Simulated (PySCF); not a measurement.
## Two-component Hartree-Fock for At (astatine, neutral)

Start: [Xe] 4f14 5d10 6s2 6p5; 6p1/2 filled at m_j = +1/2; 6p3/2 filled at m_j = -3/2, -1/2, +1/2, +3/2. Calculated with PySCF 2.14 in x2c-SVPall-2c with one added diffuse shell each of s, p type (8s12p7d2f, 93 functions): generalised Hartree-Fock with the X2C-1e Hamiltonian and a Gaussian nucleus; one run each with spin-orbit coupling (SO) screened by Boettger's factors, then bare. This is a chosen level, not necessarily the ground level.

```csv
spinor shell,electrons,"ε, screened SO (eV)","ε, bare SO (eV)",weight of nominal j (bare SO),"rms radius, bare SO (bohr)"
1s1/2,2,-96231.0,-96228.3,1.000,0.0172
2s1/2,2,-17602.1,-17601.2,1.000,0.0695
2p1/2,2,-16903.5,-16961.3,1.000,0.0584
2p3/2,4,-14298.1,-14281.8,1.000,0.0673
3s1/2,2,-4368.8,-4368.5,1.000,0.177
3p1/2,2,-4053.2,-4066.1,1.000,0.169
3p3/2,4,-3458.2,-3454.4,1.000,0.186
3d3/2,4,-2948.9,-2959.1,1.000,0.163
3d5/2,6,-2824.8,-2818.3,1.000,0.168
4s1/2,2,-1069.7,-1069.6,1.000,0.386
4p1/2,2,-929.92,-933.19,1.000,0.387
4d3/2,4,-552.25,-554.57,1.000,0.431
4d5/2,6,-524.11,-522.63,1.000,0.439
4f5/2,6,-225.75,-227.56,1.000,0.451
4f7/2,8,-219.33,-217.95,1.000,0.455
5s1/2,2,-212.54,-212.54,1.000,0.844
5p1/2,2,-160.20,-160.89,1.000,0.894
5p3/2,4,-129.91,-129.73,1.000,0.980
5d3/2,4,-52.228,-52.562,1.000,1.18
5d5/2,6,-48.257,-48.047,1.000,1.21
6s1/2,2,-25.788,-25.795,0.999,2.14
6p1/2,1,-13.863,-13.955,1.000,2.52
6p3/2,4,-9.466,-9.452,1.000,2.94
```

(1) Where does 4p3/2 lie, and what is the 4p spin-orbit splitting (bare SO)?

```json
{"quantity": "E (hartree)", "screened SO": "-22896.27822", "bare SO": "-22899.04787"}
{"quantity": "M_J", "screened SO": "1/2", "bare SO": "1/2"}
{"quantity": "⟨J²⟩", "screened SO": "0.756", "bare SO": "0.756"}
{"quantity": "⟨L²⟩", "screened SO": "2.284", "bare SO": "2.301"}
{"quantity": "⟨S²⟩", "screened SO": "1.024", "bare SO": "1.042"}
```

Each row is a mean over spinors that exchange with the open shell spreads, by up to 0.953 eV (6s1/2).

Breit and QED terms are absent; they matter most for the inner s and p1/2 levels.

Densities and radii are taken from the X2C orbitals without a picture-change correction, which distorts them close to the nucleus.

Results:

(1) At -778.61 eV, 154.59 eV above 4p1/2.
